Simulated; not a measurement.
Effect of the nuclear size on the actinium ion Ac2+, [Rn] 7s1. Calculated with a radial shooting solver on a logarithmic mesh with Libxc functionals: Dirac Kohn-Sham, exchange-only LDA, spin-unpolarised, spherical densities, finite nucleus; Fermi nuclear charge, rms radius 5.6697 fm. The rms radius is varied about that value; shifts are against it.

rms radius (fm)  total energy shift (eV)  density at nucleus (e/bohr^3)  1s1/2 shift (meV)  2s1/2 shift (meV)  5p1/2 shift (meV)  6s1/2 shift (meV)  6p1/2 shift (meV)  7s1/2 shift (meV)  7p1/2 (empty) shift (meV)
4.7852                             -77.1                      5.273e+06             -30100              -4910             -0.301              -12.8              0.965              -1.94                      0.382
5.2672                             -35.8                      5.015e+06             -14000              -2290             -0.144              -5.97              0.448             -0.904                      0.178
5.6697                                 0                      4.825e+06              0.000              0.000              0.000              0.000              0.000              0.000                      0.000
6.0609                              36.0                      4.659e+06              14100               2300              0.152               6.00             -0.449              0.908                     -0.178
6.4294                              71.0                      4.517e+06              27800               4520              0.306               11.8             -0.884               1.79                     -0.351

Slopes of the eigenvalues against <r^2> in GHz/fm^2, as finite differences over the two radii next to the reference (eigenvalue slopes, not the field-shift constants of lines): 1s1/2 756000, 2s1/2 123000, 5p1/2 7.97, 6s1/2 322, 6p1/2 -24.1, 7s1/2 48.7, 7p1/2 (empty) -9.57.

Time and hardware: 5 timed runs behind this needed 0.17 s of wall time each, on one thread (processor not recorded).
